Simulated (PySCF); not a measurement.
Isomers of C6H13N3Si.

All values: PBE0/pcSseg-1 (PySCF) at GFN2-xTB geometries, gas phase, one conformer each.

Question: Rank by the highest Hirshfeld charge on any atom, lowest value first.
A. `Cc1n[nH]nc1[Si](C)(C)C`
B. `[CH3:1][CH2:2][C@@H:3]([CH3:4])[n:5]1[cH:6][c:7]([SiH3:8])[n:9][n:10]1` with C1–C2–C3–C4 174°, C2–C3–N5–C6 120°
C. `CC1=NC=NN1[Si](C)(C)C`
D. `[CH3:1][N:2]1[CH2:3][CH2:4][Si@@:5]1([NH2:6])[CH2:7][CH2:8][C:9]#[N:10]` with C4–Si5–N6–H -42° and 164°, C4–Si5–C7–C8 46°, Si5–C7–C8–C9 176°

Answer: B (+0.313 e), A (+0.409 e), D (+0.440 e), C (+0.460 e).

Question: Rank by HOMO energy, lowest first.
A. `[CH3:1][N:2]1[CH2:3][CH2:4][Si@@:5]1([NH2:6])[CH2:7][CH2:8][C:9]#[N:10]` with C4–Si5–N6–H -42° and 164°, C4–Si5–C7–C8 46°, Si5–C7–C8–C9 176°
B. `C[Si](C)(n1ncnc1C)C`
C. `[CH3:1][CH2:2][C@H:3]([CH3:4])[n:5]1[n:6][n:7][cH:8][c:9]1[SiH3:10]` with C1–C2–C3–C4 -175°, C2–C3–N5–N6 57°
D. `[CH3:1][c:2]1[n:3][n:4][n:5]([CH:6]([CH3:7])[CH3:8])[c:9]1[SiH3:10]` with N4–N5–C6–C7 -61°

Answer: C (-7.49 eV), B (-7.27 eV), D (-7.08 eV), A (-6.32 eV).

Question: Rank by the highest IAO charge on any atom, highest value first.
A. `Cc1ncnn1[Si](C)(C)C`
B. `[CH3:1][c:2]1[n:3][n:4][n:5]([CH:6]([CH3:7])[CH3:8])[c:9]1[SiH3:10]` with N4–N5–C6–C7 -61°
C. `CC1=NNN=C1[Si](C)(C)C`
D. `[CH3:1][N:2]1[CH2:3][CH2:4][Si@@:5]1([NH2:6])[CH2:7][CH2:8][C:9]#[N:10]` with C4–Si5–N6–H -42° and 164°, C4–Si5–C7–C8 46°, Si5–C7–C8–C9 176°
E. `[CH3:1][CH2:2][C@@H:3]([CH3:4])[n:5]1[cH:6][c:7]([SiH3:8])[n:9][n:10]1` with C1–C2–C3–C4 174°, C2–C3–N5–C6 120°

Answer: D (+1.220 e), A (+1.178 e), C (+1.072 e), E (+0.621 e), B (+0.592 e).

All values together:

```csv
SMILES,μ (D),HOMO (eV),LUMO (eV),lowest IAO charge (e),highest IAO charge (e),lowest Hirshfeld charge (e),highest Hirshfeld charge (e)
CN1CC[Si@@]1(N)CCC#N,4.88,-6.32,0.65,-0.839 (N),+1.220 (Si),-0.316 (N),+0.440 (Si)
CC(C)(C)n1ncc([SiH3])n1,1.06,-7.48,-0.04,-0.423 (C),+0.619 (Si),-0.125 (C),+0.314 (Si)
Cc1n[nH]nc1[Si](C)(C)C,0.50,-7.38,0.05,-0.721 (C),+1.072 (Si),-0.218 (C),+0.409 (Si)
Cc1nnc([SiH3])n1C(C)C,5.93,-6.98,0.02,-0.438 (C),+0.600 (Si),-0.170 (N),+0.315 (Si)
Cc1ncnn1[Si](C)(C)C,3.58,-7.27,0.24,-0.730 (C),+1.178 (Si),-0.222 (N),+0.460 (Si)
CC[C@@H](C)n1cc([SiH3])nn1,4.45,-7.46,0.01,-0.424 (C),+0.621 (Si),-0.140 (N),+0.313 (Si)
CCc1cnn([SiH](C)C)n1,0.87,-7.31,0.00,-0.731 (C),+1.058 (Si),-0.214 (C),+0.431 (Si)
Cc1nnc([Si](C)(C)C)[nH]1,5.36,-7.01,0.20,-0.728 (C),+1.074 (Si),-0.220 (C),+0.413 (Si)
Cc1nnn(C(C)C)c1[SiH3],3.85,-7.08,-0.42,-0.436 (C),+0.592 (Si),-0.149 (N),+0.313 (Si)
CC[C@H](C)n1nncc1[SiH3],4.11,-7.49,-0.42,-0.424 (C),+0.600 (Si),-0.147 (N),+0.318 (Si)
CCCn1nnc(C)c1[SiH3],4.12,-7.13,-0.36,-0.437 (C),+0.594 (Si),-0.150 (N),+0.314 (Si)
CC(C)(C)n1nncc1[SiH3],4.17,-7.51,-0.40,-0.420 (C),+0.601 (Si),-0.149 (N),+0.317 (Si)
```

Conformers: `[CH3:1][N:2]1[CH2:3][CH2:4][Si@@:5]1([NH2:6])[CH2:7][CH2:8][C:9]#[N:10]` with C4–Si5–N6–H -42° and 164°, C4–Si5–C7–C8 46°, Si5–C7–C8–C9 176°; `[CH3:1][c:2]1[n:3][n:4][c:5]([SiH3:6])[n:7]1[CH:8]([CH3:9])[CH3:10]` with C5–N7–C8–C9 132°; `[CH3:1][CH2:2][C@@H:3]([CH3:4])[n:5]1[cH:6][c:7]([SiH3:8])[n:9][n:10]1` with C1–C2–C3–C4 174°, C2–C3–N5–C6 120°; `[CH3:1][CH2:2][c:3]1[cH:4][n:5][n:6]([SiH:7]([CH3:8])[CH3:9])[n:10]1` with C1–C2–C3–C4 78°, N5–N6–Si7–C8 94°; `[CH3:1][c:2]1[n:3][n:4][n:5]([CH:6]([CH3:7])[CH3:8])[c:9]1[SiH3:10]` with N4–N5–C6–C7 -61°; `[CH3:1][CH2:2][C@H:3]([CH3:4])[n:5]1[n:6][n:7][cH:8][c:9]1[SiH3:10]` with C1–C2–C3–C4 -175°, C2–C3–N5–N6 57°; `[CH3:1][CH2:2][CH2:3][n:4]1[n:5][n:6][c:7]([CH3:8])[c:9]1[SiH3:10]` with C1–C2–C3–N4 180°, C2–C3–N4–N5 106°.

Cost: 12 timed runs behind this (PBE0/pcSseg-1 NMR shielding; inputs of 23 atoms) took 39 s to 4.2 min of wall time each (median 94 s), on one thread of various AMD EPYC, Arm Neoverse and Intel Xeon processors (where recorded). Some hosts were shared with other jobs, which can slow a run.
